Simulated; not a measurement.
Trend from Hf4+ to Rn4+: ionisation energy by Delta-SCF between NIST ground configurations, and size. All-electron calculation, Dirac Kohn-Sham, PBE, spin-unpolarised, spherical densities, point nucleus; open shells fill j = l - 1/2 first. Program: a radial shooting solver on a logarithmic mesh with Libxc functionals.

species,configuration,IE (eV),NIST (eV),kind,-e(HOMO) (eV),outermost,<r> outermost (bohr)
Hf4+,[Xe] 4f14,68.750,68.37,semi-emp.,57.041 (4f7/2),5p3/2,1.33
Ta4+,[Xe] 4f14 5d1,48.080,48.27,semi-emp.,41.597 (5d3/2),5d3/2,1.72
W4+,[Xe] 4f14 5d2,50.630,51.6,semi-emp.,43.958 (5d3/2),5d3/2,1.64
Re4+,[Xe] 4f14 5d3,53.165,52,theory,46.303 (5d3/2),5d3/2,1.58
Os4+,[Xe] 4f14 5d4,55.683,55,theory,48.629 (5d3/2),5d3/2,1.52
Ir4+,[Xe] 4f14 5d5,56.605,57,theory,49.499 (5d5/2),5d5/2,1.50
Pt4+,[Xe] 4f14 5d6,59.040,56,theory,51.742 (5d5/2),5d5/2,1.45
Au4+,[Xe] 4f14 5d7,61.453,60,theory,53.965 (5d5/2),5d5/2,1.40
Hg4+,[Xe] 4f14 5d8,63.848,61.2,exp.,56.170 (5d5/2),5d5/2,1.36
Tl4+,[Xe] 4f14 5d9,66.228,62.6,exp.,58.360 (5d5/2),5d5/2,1.32
Pb4+,[Xe] 4f14 5d10,68.594,68.8,semi-emp.,60.538 (5d5/2),5d5/2,1.28
Bi4+,[Xe] 4f14 5d10 6s1,56.525,54.86,exp.,50.887 (6s1/2),6s1/2,1.95
Po4+,[Hg],59.639,57,theory,53.810 (6s1/2),6s1/2,1.88
At4+,[Hg] 6p1,50.539,50.390,semi-emp.,45.140 (6p1/2),6p1/2,2.04
Rn4+,[Hg] 6p2,53.506,53,theory,47.908 (6p1/2),6p1/2,1.96

Reference values: NIST Atomic Spectra Database (exp. = measured, semi-emp. = semi-empirical, theory = theoretical value adopted there). Spin polarisation and multiplet splitting are left out, so open shells lie too high by an amount that depends on their filling.

Beside tabulated values, note that spin-unpolarised runs miss the spin-polarisation part of the exchange energy of open shells.

Time and hardware: 30 timed runs behind this needed 0.11 to 0.13 s of wall time each (median 0.12 s), on one thread (processor not recorded).
